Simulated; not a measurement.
Molecule: 1-iodocyclopenta-1,3-diene, C₅H₅I, net charge 0, singlet state. 
Coordinates optimised at B3LYP-D3(BJ)/def2-TZVP:
```
C
C 1 1.3429
H 2 1.0793 1 126.48
C 2 1.4652 3 125.18 1 -180.00
C 4 1.3437 2 109.76 3 180.00
H 5 1.0793 4 126.96 2 -180.00
H 4 1.0807 5 126.26 6 0.00
C 1 1.5016 2 110.19 3 -180.00
H 8 1.0949 1 111.65 2 -120.50
H 8 1.0949 9 106.43 1 122.07
I 1 2.0820 2 127.04 3 0.00
```

Property: vertical ionisation energy (to the doublet state of charge +1; each state is the SCF solution reached for its spin; for the singlet the Hartree-Fock reference is unstable and T1 is 0.012), in eV. Cores are frozen in the correlated levels unless marked. Open shells are spin-unrestricted. No spin-orbit coupling. Frozen are the shells of the preceding noble gas and the d and f shells that filled before the atom's block. In def2 rows, elements after Kr have scalar-relativistic effective core potentials. CBS(X,Y): correlation extrapolated as X^-3; Hartree-Fock from the larger set. [CCSD(T)-MP2]/basis is that difference in the basis named.

| level | program | vertical ionisation energy (eV) |
|---|---|---|
| HF/def2-TZVPPD | unnamed code | 7.15 |
| HF/def2-QZVPPD | unnamed code | 7.15 |
| SVWN5/def2-TZVPD | unnamed code | 8.19 |
| PBE/def2-TZVPD | unnamed code | 7.95 |
| r2SCAN/def2-TZVPD | unnamed code | 7.98 |
| wB97M-V/def2-TZVPD | unnamed code | 8.26 |
| wB97X-V/def2-TZVPD | unnamed code | 8.27 |

Estimate the value at RI-MP2/CBS(def2-TZVPPD,def2-QZVPPD)+[CCSD(T)-MP2]/def2-TZVPPD as computed with an electronic-structure code.

8.49 eV, so wB97X-V/def2-TZVPD differs from it by -0.22 eV.
